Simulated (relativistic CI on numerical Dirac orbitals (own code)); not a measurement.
**Slater and spin-orbit integrals, Cf86+**

Method of calculation: Dirac-Coulomb-Breit CI, separate exchange-only KLI orbitals for each configuration, QED by a radiative potential, unscaled Slater integrals (own radial code, finite nucleus).

Slater integrals F^k, G^k are unscaled and averaged over j, outside the closed core [Ne]; ζ comes from projecting the Hamiltonian with its Breit term on Σ l·s of the shell.

- 3s 3p: G^1(3s,3p) = 980800, ζ(3p) = 7.9395e+06 cm⁻¹; <r>(3s) = 0.1244, <r^2>(3s) = 0.01783, <r>(3p) = 0.1258, <r^2>(3p) = 0.01851 (bohr units).
- 3p2: F^2(3p,3p) = 756230, ζ(3p) = 7.9407e+06 cm⁻¹; <r>(3p) = 0.1259, <r^2>(3p) = 0.01853 (bohr units).
- 3s 3d: G^2(3s,3d) = 652510, ζ(3d) = 974840 cm⁻¹; <r>(3s) = 0.1244, <r^2>(3s) = 0.01784, <r>(3d) = 0.1137, <r^2>(3d) = 0.0149 (bohr units).

Averages of the first 10 configurations, taken without configuration mixing, which lowers the lowest level and can move excited configurations by several eV; other configurations of the list can lie among them:

| Configuration | Parity | States | Average energy above the lowest level (eV) |
| --- | --- | --- | --- |
| 3s2 | even | 1 | 4.6 |
| 3s 3p | odd | 12 | 1230.5 |
| 3p2 | even | 15 | 2490.8 |
| 3s 3d | even | 20 | 2195.2 |
| 3d2 | even | 45 | 4403.3 |
| 3p 3d | odd | 60 | 3440.6 |
| 3p 4s | odd | 12 | 7775.6 |
| 3s 4s | even | 4 | 6524.4 |
| 3d 4s | even | 20 | 8723.3 |
| 3s 4p | odd | 12 | 7036.0 |

Cost: the run behind this took 0.94 s (wall time) on one thread (processor not recorded).
